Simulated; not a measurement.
Problem. Successive ionisation energies (eV) of one element, from differences of total energies of ions in their ground configurations, starting at charge 2: 30.023, 39.298, 51.946, 64.468, 77.506, 90.890, 160.24. All-electron calculation, scalar-relativistic Kohn-Sham, SCAN, spin-polarised, spherical densities, finite nucleus; open shells are filled with parallel spins first (spin-orbit coupling, left out, can overturn this in heavy ions); meta-GGA in the generalised Kohn-Sham scheme; Fermi nuclear charge, rms radius 5.97 fm (estimated from 0.836 A^(1/3) + 0.57 fm). Program: a radial shooting solver on a logarithmic mesh with Libxc functionals. Which element is it?

Solution. Hassium (Z = 108). The first species listed is Hs2+ in [Rn] 5f14 6d5 7s1, the last Hs8+ in [Rn] 5f14.

Cost: 8 timed runs behind this took 0.3 to 0.41 s of wall time each (median 0.32 s), on one thread (processor not recorded).
